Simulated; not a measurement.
Task: Ionisation ladder of bohrium, from Bh to Bh15+. Each ion is in the ground configuration listed by NIST, and IE = E(next ion) - E(this ion). All-electron calculation, Dirac Kohn-Sham, PBE, spin-unpolarised, spherical densities, finite nucleus; open shells fill j = l - 1/2 first; Fermi nuclear charge, rms radius 5.97 fm (estimated from 0.836 A^(1/3) + 0.57 fm). Program: a radial shooting solver on a logarithmic mesh with Libxc functionals.

species      configuration  IE, Delta-SCF (eV)  -e(HOMO) (eV)   HOMO  <r> HOMO (bohr)
Bh       [Rn] 5f14 6d5 7s2               7.473          3.435  6d5/2             2.36
Bh+      [Rn] 5f14 6d4 7s2                   ?         13.570  6d3/2             1.99
Bh2+     [Rn] 5f14 6d4 7s1              26.531         22.211  6d3/2             1.92
Bh3+         [Rn] 5f14 6d4              37.232         31.496  6d3/2             1.86
Bh4+         [Rn] 5f14 6d3              49.231         43.105  6d3/2             1.78
Bh5+         [Rn] 5f14 6d2              61.930         55.472  6d3/2             1.71
Bh6+         [Rn] 5f14 6d1                   ?         68.489  6d3/2             1.66
Bh7+             [Rn] 5f14              131.41         120.03  5f7/2            0.828
Bh8+             [Rn] 5f13              154.78         139.06  6p3/2             1.29
Bh9+             [Rn] 5f12              179.01         158.28  6p3/2             1.26
Bh10+            [Rn] 5f11              204.04         178.10  6p3/2             1.24
Bh11+            [Rn] 5f10              229.84         198.48  6p3/2             1.21
Bh12+             [Rn] 5f9                   ?         219.40  6p3/2             1.19
Bh13+             [Rn] 5f8              283.60         240.84  6p3/2             1.17
Bh14+             [Rn] 5f7              311.51         262.78  6p3/2             1.15
Bh15+             [Rn] 5f6                   ?         285.21  6p3/2             1.13

Estimate the withheld Delta-SCF values.

Result: Bh+: 18.482 eV (NIST 17.5); Bh6+: 75.236 eV (NIST 74.9); Bh12+: 256.37 eV (NIST 255); Bh15+: 345.68 eV (NIST 337).

Beside tabulated values, note that spin-unpolarised runs miss the spin-polarisation part of the exchange energy of open shells.

Timing: 17 timed runs behind this needed 0.15 to 4.3 s of wall time each (median 0.16 s), on one thread (processor not recorded).
